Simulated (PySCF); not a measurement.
Species: BMe2(OAc), C₄H₉BO₂.
SMILES: `CC1OB(C)(C)<-O=1`

The closed-shell ground state was solved at several levels (PySCF, density fitting, gas phase, non-relativistic). The structure is a single PBE0-D3(BJ)/def2-SVP conformer in the gas phase; no vibrational or solvent corrections.

```tsv
level	basis functions	HOMO (eV)	LUMO (eV)	gap (eV)	dipole (D)
KT2/pcSseg-1	164	-7.11	-1.57	5.54	2.74
PBE0/pcSseg-1	164	-8.43	-0.57	7.86	2.88
B3LYP/pcJ-1	279	-8.23	-0.86	7.37	2.90
```

Problem. Estimate the row for CAM-B3LYP/def2-SVPD, a basis of 218 functions; the other rows only guide the guess.

Solution. HOMO -9.89 eV, LUMO 0.52 eV, gap 10.41 eV, dipole 2.88 D.

Problem. Over all these levels, which gives the widest orbital gap and which the narrowest?

Solution. CAM-B3LYP/def2-SVPD (range-separated hybrid) has the widest, 10.41 eV, and KT2/pcSseg-1 (GGA) the narrowest, 5.54 eV. Functional and basis both differ between the two, so the spread mixes both effects.

Problem. How far do the dipole and the HOMO energy spread over the levels?

Solution. The dipole runs from 2.74 to 2.90 D (mean 2.85 D) and the HOMO from -9.89 to -7.11 eV.

Wall time of the runs with 16 atoms in the input: PBE0/pcSseg-1 NMR shielding, 26 s; KT2/pcSseg-1 NMR shielding, 27 s; TDDFT CAM-B3LYP/def2-SVPD, 62 s; B3LYP/pcJ-1 indirect spin-spin coupling, 70 s. They ran on one thread of Arm Neoverse V1. Each time covers all that its run computed. The hosts were shared with other jobs, which can slow a run.
